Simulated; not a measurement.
MnCl naphthalocyanine (C48H24ClMnN8), relaxed as a triplet with UKS PBE-D4/def2-SVP, starting from the PBE-D4/def2-SVP geometry of the neutral quintet. Force threshold 0.03 eV/Å.

Single mean-field runs in def2-SVP are fitted with def2-universal-jkfit. The charge 0 triplet is spin-contaminated (final ⟨S²⟩ up to 2.22, 2.00 for a pure state). At PBE-D4/def2-SVP a quintet of charge 0 lies 0.42 eV below the triplet, each at its own geometry.

Start:

Cartesian coordinates in Å:
```
C 3.712 8.007 2.065
C 4.382 7.302 3.104
C 4.173 5.943 3.273
C 3.289 5.220 2.417
C 3.072 3.823 2.582
C 2.207 3.180 1.711
C 1.535 3.887 0.670
C 1.718 5.248 0.483
C 2.604 5.941 1.355
C 2.845 7.340 1.214
C 0.721 2.905 -0.036
N -0.048 3.213 -1.069
C -0.801 2.327 -1.704
N -0.924 0.974 -1.438
C -1.817 0.422 -2.340
N -2.211 -0.839 -2.423
C -1.786 -1.789 -1.604
N -0.887 -1.665 -0.558
C -0.727 -2.903 0.040
N 0.043 -3.211 1.073
C 0.794 -2.325 1.709
N 0.928 -0.975 1.434
C 1.812 -0.421 2.345
N 2.208 0.840 2.426
C 1.781 1.790 1.607
N 0.891 1.664 0.554
C 2.271 -1.459 3.260
C 3.144 -1.428 4.335
C 3.396 -2.639 5.041
C 4.290 -2.680 6.153
C 4.532 -3.863 6.833
C 3.889 -5.067 6.431
C 3.014 -5.067 5.356
C 2.738 -3.870 4.630
C 1.843 -3.861 3.523
C 1.625 -2.666 2.857
C -1.565 -3.879 -0.646
C -1.769 -5.234 -0.441
C -2.669 -5.924 -1.301
C -2.921 -7.321 -1.151
C -3.797 -7.985 -1.995
C -4.466 -7.281 -3.034
C -4.248 -5.924 -3.211
C -3.353 -5.204 -2.364
C -3.122 -3.810 -2.542
C -2.236 -3.172 -1.688
C -2.303 1.467 -3.234
C -3.197 1.442 -4.292
C -3.465 2.657 -4.985
C -4.369 2.701 -6.088
C -4.622 3.887 -6.760
C -3.979 5.090 -6.357
C -3.095 5.088 -5.290
C -2.808 3.888 -4.573
C -1.898 3.876 -3.478
C -1.658 2.675 -2.830
H 3.886 9.086 1.940
H 5.069 7.841 3.773
H 4.691 5.395 4.076
H 3.584 3.265 3.380
H 1.194 5.780 -0.325
H 2.326 7.884 0.410
H 3.636 -0.491 4.635
H 4.787 -1.748 6.461
H 5.226 -3.876 7.687
H 4.090 -6.000 6.978
H 2.515 -5.997 5.043
H 1.339 -4.785 3.200
H -1.244 -5.766 0.367
H -2.401 -7.864 -0.347
H -3.977 -9.063 -1.863
H -5.159 -7.819 -3.698
H -4.764 -5.377 -4.016
H -3.632 -3.254 -3.342
H -3.686 0.504 -4.594
H -4.864 1.768 -6.399
H -5.321 3.901 -7.609
H -4.187 6.026 -6.898
H -2.596 6.018 -4.977
H -1.394 4.799 -3.156
Mn 0.219 -0.057 -0.180
Cl 1.945 -0.507 -1.597
```

Estimate the energy that the relaxation releases and the steps that it takes.

2.0 kcal/mol, in 12 steps; 75 s on 11 threads of AMD EPYC 7R13 on a shared host and a whole NVIDIA H100 80GB HBM3. The force fell under the threshold at step 4, but the optimiser went on. No frequencies were taken in this run, so the end may be a saddle point.

Does the start keep its bonding and symmetry?

By distances, no bond broke or formed. The bond that changes most is Mn81–Cl82, from 2.28 to 2.16 Å (atoms count from 1). Point group C4v at the start, Cs at the end, both within 0.05 Å.

Predict the relaxed structure.


Cartesian coordinates in Å:
```
C 3.708 8.003 2.057
C 4.368 7.303 3.105
C 4.161 5.943 3.277
C 3.287 5.216 2.414
C 3.067 3.820 2.585
C 2.207 3.174 1.710
C 1.547 3.875 0.658
C 1.735 5.234 0.464
C 2.612 5.931 1.342
C 2.852 7.331 1.199
C 0.730 2.891 -0.040
N -0.033 3.205 -1.074
C -0.787 2.321 -1.708
N -0.898 0.965 -1.440
C -1.787 0.417 -2.353
N -2.180 -0.844 -2.440
C -1.757 -1.790 -1.617
N -0.862 -1.658 -0.565
C -0.715 -2.900 0.034
N 0.055 -3.207 1.065
C 0.802 -2.316 1.698
N 0.918 -0.959 1.429
C 1.804 -0.416 2.346
N 2.205 0.842 2.433
C 1.774 1.786 1.611
N 0.882 1.648 0.559
C 2.271 -1.455 3.255
C 3.139 -1.424 4.336
C 3.394 -2.637 5.036
C 4.279 -2.679 6.155
C 4.521 -3.863 6.833
C 3.887 -5.068 6.421
C 3.022 -5.068 5.338
C 2.747 -3.870 4.614
C 1.860 -3.862 3.500
C 1.637 -2.663 2.840
C -1.559 -3.874 -0.644
C -1.774 -5.227 -0.432
C -2.673 -5.916 -1.295
C -2.937 -7.310 -1.136
C -3.814 -7.973 -1.979
C -4.472 -7.271 -3.027
C -4.242 -5.917 -3.213
C -3.345 -5.198 -2.367
C -3.101 -3.808 -2.553
C -2.217 -3.171 -1.696
C -2.281 1.460 -3.242
C -3.174 1.434 -4.301
C -3.455 2.651 -4.985
C -4.362 2.695 -6.086
C -4.628 3.883 -6.747
C -3.997 5.090 -6.337
C -3.110 5.088 -5.272
C -2.809 3.885 -4.564
C -1.900 3.875 -3.469
C -1.650 2.672 -2.828
H 3.880 9.082 1.931
H 5.046 7.846 3.781
H 4.671 5.399 4.087
H 3.569 3.266 3.392
H 1.217 5.763 -0.350
H 2.341 7.871 0.386
H 3.620 -0.484 4.644
H 4.768 -1.745 6.472
H 5.206 -3.875 7.694
H 4.086 -6.003 6.967
H 2.531 -6.000 5.017
H 1.362 -4.786 3.171
H -1.259 -5.758 0.382
H -2.426 -7.852 -0.325
H -4.004 -9.048 -1.841
H -5.167 -7.808 -3.691
H -4.749 -5.371 -4.024
H -3.602 -3.252 -3.360
H -3.655 0.493 -4.609
H -4.849 1.759 -6.402
H -5.331 3.897 -7.595
H -4.215 6.028 -6.870
H -2.619 6.021 -4.953
H -1.405 4.801 -3.141
Mn 0.194 -0.054 -0.169
Cl 1.844 -0.475 -1.500
```
Bond lengths: 52 × C–C 1.39 to 1.46 Å; 16 × C–N 1.32 to 1.39 Å; 4 × Mn–N 1.96 to 1.97 Å; 1 × Cl–Mn 2.16 Å; 24 × C–H 1.10 Å.
